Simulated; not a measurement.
Geometry optimisation, UKS BHLYP-D4/6-31G*.

Input:

```yaml
crystal:
  periodic: [false, false, false]
  atoms:
    - { symbol: C, position_ang: [-0.47483, 1.32482, -0.5534] }
    - { symbol: Si, position_ang: [-0.16646, -0.35303, -0.10286] }
    - { symbol: O, position_ang: [1.02491, -0.66876, 0.93545] }
    - { symbol: F, position_ang: [-0.63332, -1.87629, -0.3397] }
    - { symbol: H, position_ang: [-1.29895, 1.53387, -1.23551] }
    - { symbol: H, position_ang: [1.54865, 0.03939, 1.29601] }
magnetization:
  spin_polarized: true
  initial_magnetization: 1
basis:
  gaussian: { orbitals: "6-31G*" }
hamiltonian:
  xc: { name: BHLYP }
  dispersion: d4
relax:
  f_tol: 0.015
  max_steps: 40
```

Command:

```bash
$ dft run input.yaml --threads 1 --pin off --max-ram 2048MiB --backend cpu --events-out ev --progress --plain --runs-dir out
```

Question: Where does it end, and by what steps?

Answer: It converged. After 14 steps the energy has fallen by 0.475 eV; C1 moved furthest, 0.45 Å.

```json
{"step": "0", "energy less start (eV)": "0.0000", "largest force component (eV/Å)": "0.939", "accepted": "yes"}
{"step": "1", "energy less start (eV)": "-0.0444", "largest force component (eV/Å)": "0.644", "accepted": "yes"}
{"step": "2", "energy less start (eV)": "-0.2076", "largest force component (eV/Å)": "1.192", "accepted": "yes"}
{"step": "3", "energy less start (eV)": "-0.1796", "largest force component (eV/Å)": "2.070", "accepted": "no"}
{"step": "4", "energy less start (eV)": "-0.3144", "largest force component (eV/Å)": "0.700", "accepted": "yes"}
{"step": "5", "energy less start (eV)": "-0.3564", "largest force component (eV/Å)": "1.222", "accepted": "yes"}
{"step": "6", "energy less start (eV)": "-0.4001", "largest force component (eV/Å)": "0.749", "accepted": "yes"}
{"step": "7", "energy less start (eV)": "-0.4256", "largest force component (eV/Å)": "0.487", "accepted": "yes"}
{"step": "8", "energy less start (eV)": "-0.4544", "largest force component (eV/Å)": "0.235", "accepted": "yes"}
{"step": "9", "energy less start (eV)": "-0.4601", "largest force component (eV/Å)": "0.367", "accepted": "yes"}
{"step": "10", "energy less start (eV)": "-0.4711", "largest force component (eV/Å)": "0.167", "accepted": "yes"}
{"step": "11", "energy less start (eV)": "-0.4688", "largest force component (eV/Å)": "0.306", "accepted": "no"}
{"step": "12", "energy less start (eV)": "-0.4733", "largest force component (eV/Å)": "0.045", "accepted": "yes"}
{"step": "13", "energy less start (eV)": "-0.4745", "largest force component (eV/Å)": "0.028", "accepted": "yes"}
{"step": "14", "energy less start (eV)": "-0.4746", "largest force component (eV/Å)": "0.013", "accepted": "yes"}
```

```xyz
6
Properties=species:S:1:pos:R:3
C -0.713 0.967 -0.692
Si -0.119 -0.425 -0.077
O 1.080 -0.645 0.992
F -0.613 -1.882 -0.424
H -1.143 1.840 -1.121
H 1.509 0.145 1.321
```

Time of the run: 72 s on 1 thread of Arm Neoverse V1, on a shared host, peak memory 0.16 GiB.
